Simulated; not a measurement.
Reaction (formal exchange of groups at the Al–O bond): `[NH2][AlH][O]CF` + `C[SiH](C)C#N` → `C[SiH](C)[AlH][NH2]` + `N#COCF`

Gas-phase electronic energies from the program, PBE0-D4/def2-TZVP geometries. CCSD(T)/CBS adds triple-zeta CCSD(T) − MP2 to the extrapolated MP2 energy (def2 sets, frozen cores). This one scheme is used for every species. Functionals use def2-TZVPP. B3LYP here is the variant with VWN-RPA as its local correlation; programs differ in this. Each species was taken in one conformer, which may not be the lowest.

```
          level  ΔE (eV)
      r2SCAN-D4     2.97
       B3LYP-D4     3.01
        ωB97X-V     3.00
         B2PLYP     3.11
           PBE0     2.78
          B3LYP     3.01
CCSD/def2-TZVPP     3.11
 CCSD/CBS(def2)     3.18
```

(1) What does CCSD(T)/CBS give? (An estimate is asked.)

Largest T1 diagnostic among the species: 0.014.

## Answers

(1) The calculation gave: +3.13 eV. The listed levels differ from it by -0.16, -0.12, -0.13, -0.02, -0.35, -0.12, -0.02, 0.05 eV.

In def2-TZVPP, CCSD(T) changes the Hartree–Fock value by −0.18 eV (the triples alone add −0.05 eV) and MP2 changes it by −0.03 eV. From PBE to PBE0 (25 % exact exchange), in def2-TZVPP and without D4, ΔE moves by +0.13 eV.

CCSD(T)/CBS has its own doubt, a few kJ/mol and more with outer-core shells, so smaller differences from it don't rank the levels.

Wall-clock times of runs on species here (7 to 15 atoms): PBE0-D4/def2-TZVPP single point (4 runs), 1.2 to 4.7 s each on 2 to 4 threads; PBE0-D4/def2-TZVP vibrational analysis (2 runs), 64 s to 2.3 min each on 4 threads. They ran on various AMD EPYC, Arm Neoverse and Intel Xeon processors (where recorded). Some hosts were shared, and the program was a development build.
